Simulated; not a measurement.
The structure below was handed to an optimiser as a first guess. H6O3Si3 (intended: SMILES O1[SiH2]O[SiH2]O[SiH2]1), positions of Si3 and O6 exchanged.

```xyz
12

Si     1.5390    -0.1554     0.4821
O      0.2480     0.3640     1.4977
Si     1.0284    -1.4238    -0.5708
O     -0.9223     0.5695    -1.1234
Si    -0.6170    -1.1210    -0.9938
O     -0.8692     1.2034     0.4825
H      2.6335    -0.6547     1.3267
H      2.0605     0.9699    -0.3120
H     -0.4870     2.6218     0.4212
H     -2.2113     1.1136     1.0764
H     -0.8948    -1.7525    -2.2918
H     -1.5080    -1.7349     0.0053
```
Charge 0, spin multiplicity 1.

Task: Describe the outcome of relaxing it with PBE/def2-TZVP, restricted as run.

Result: After 72 energy evaluations the energy has fallen by 501.6 kcal/mol and it rearranges. Against the start: No longer counted as bonds: Si1–Si3 (1.73 → 2.95 Å), Si1–H7 (1.47 → 2.85 Å). Newly counted as bonds: Si1–O4 (3.03 → 1.79 Å), Si1–O6 (2.77 → 1.65 Å), O2–Si3 (2.84 → 1.83 Å), Si3–H7 (2.60 → 1.56 Å), O4–H9 (2.61 → 0.98 Å), O6–H10 (1.47 → 0.97 Å). The end point (C1): minimum.

Final geometry:
```xyz
12

Si     0.4581     0.9936     0.6249
O      0.6448    -0.3005     1.5548
Si     1.1809    -1.8617     0.7588
O     -0.4537     0.4102    -0.7983
Si    -0.4675    -1.4661    -0.9491
O     -0.5221     2.1736     1.2256
H      2.0810    -1.1552    -0.3040
H      1.6519     1.6385     0.0460
H     -1.2760     0.9024    -0.9847
H     -1.0534     1.9334     2.0020
H     -0.2910    -1.6379    -2.4336
H     -1.9532    -1.6304    -0.7423
```

Another start of this set ends 89.5 kcal/mol lower at this level (the intended structure, SMILES O1[SiH2]O[SiH2]O[SiH2]1; D3h). Bonds are judged by distance (1.2 times the sum of covalent radii, 1.32 for bridging hydrogen, 1.5 where pieces are held stiffly; atoms across a flat four-ring of two O, N, S or halogen bridges, and doubly bridged s-block atoms, are not joined).
